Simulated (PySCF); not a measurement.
This PySCF input asks for the NMR shieldings of `CC[Si@@H](Br)CC(C)=O`, C5H11BrOSi; the geometry comes from GFN2-xTB.

```python
import basis_set_exchange as bse
import numpy as np
from pyscf import gto, dft
from pyscf.prop import nmr

atoms = """
C    -2.305014    0.736633   -0.855958
C    -1.543852   -0.574624   -1.027348
Si   -0.637410   -1.106062    0.545949
Br    0.554219   -2.932442    0.051340
C     0.609259    0.184922    1.207766
C     1.345908    0.833262    0.071949
C     2.706829    0.262381   -0.218616
O     0.856388    1.730625   -0.572070
H    -1.611620    1.550408   -0.658771
H    -3.015172    0.673758   -0.033336
H    -2.856547    0.976574   -1.762710
H    -0.827653   -0.460570   -1.845685
H    -2.236977   -1.363546   -1.331017
H    -1.519253   -1.525167    1.632647
H     0.034919    0.946151    1.734777
H     1.299112   -0.285297    1.906605
H     2.647990   -0.817664   -0.342259
H     3.369157    0.465863    0.621381
H     3.119911    0.714047   -1.116942
"""
names = dict.fromkeys(["C", "Si", "Br", "O", "H"], "pcSseg-1")
basis = {el: gto.basis.parse(bse.get_basis(n, elements=[el], fmt="nwchem")) for el, n in names.items()}
mol = gto.M(atom=atoms, basis=basis, charge=0, verbose=0)
mf = dft.RKS(mol, xc="PBE0")
mf.grids.level = 2
mf.grids.alignment = dft.numint.BLKSIZE   # the property module wants whole blocks of grid points
mf.conv_tol = 1e-9
mf.kernel()

calc = nmr.RKS(mf)   # GIAO
C = mf.mo_coeff
Co = C[:, mf.mo_occ > 0]
resp = mf.gen_response(singlet=True, hermi=2)
def vind(x):   # induced exchange potential for any number of trial vectors
    d = np.einsum("pi,xij,qj->xpq", C, 2 * x.reshape(-1, C.shape[1], Co.shape[1]), Co, optimize=True)
    return np.einsum("xpq,pi,qj->xij", resp(d - d.transpose(0, 2, 1)), C, Co, optimize=True).ravel()
mo1, _ = nmr.rhf.solve_mo1(calc, with_cphf=vind)
sigma = calc.kernel(mo1)
for i, s in enumerate(sigma):   # ppm
    w = np.linalg.eigvalsh((s + s.T) / 2)
    print("%2d %-2s iso %8.1f  s11 %8.1f  s22 %8.1f  s33 %8.1f" % (i, mol.atom_pure_symbol(i), w.mean(), *w))
```

Q: Give the expected output.

A: 
```
 0 C  iso    178.6  s11    171.9  s22    174.1  s33    189.7
 1 C  iso    170.9  s11    158.2  s22    165.3  s33    189.2
 2 Si iso    337.0  s11    288.7  s22    342.8  s33    379.5
 3 Br iso   2670.5  s11   2493.5  s22   2675.7  s33   2842.3
 4 C  iso    147.3  s11    124.3  s22    143.6  s33    173.9
 5 C  iso    -23.2  s11   -107.8  s22    -65.1  s33    103.3
 6 C  iso    150.1  s11    127.0  s22    132.8  s33    190.5
 7 O  iso   -324.1  s11   -883.4  s22   -409.7  s33    320.9
 8 H  iso     29.8  s11     23.6  s22     30.0  s33     35.8
 9 H  iso     31.0  s11     26.3  s22     29.2  s33     37.6
10 H  iso     30.5  s11     25.2  s22     27.4  s33     38.7
11 H  iso     30.5  s11     26.9  s22     30.5  s33     34.2
12 H  iso     30.4  s11     24.5  s22     30.7  s33     36.1
13 H  iso     26.3  s11     22.0  s22     25.0  s33     31.9
14 H  iso     29.4  s11     26.4  s22     27.3  s33     34.5
15 H  iso     29.1  s11     27.1  s22     28.1  s33     32.0
16 H  iso     28.8  s11     24.3  s22     28.6  s33     33.6
17 H  iso     29.4  s11     26.2  s22     28.0  s33     33.9
18 H  iso     29.7  s11     26.5  s22     27.2  s33     35.3
```

These numbers come from an equivalent density-fitted implementation of the same equations, which agrees with the script to about 0.01 ppm for H and up to a few tenths of a ppm for heavy atoms, so last digits may differ.

Relativistic effects, spin–orbit coupling among them, are left out; they matter for Br and for the light atoms bonded to it.

Size and cost of the density-fitted run: 222 basis functions, 96 s wall time on 1 thread of an Arm Neoverse N1, shared host; peak memory 1.1 GiB.
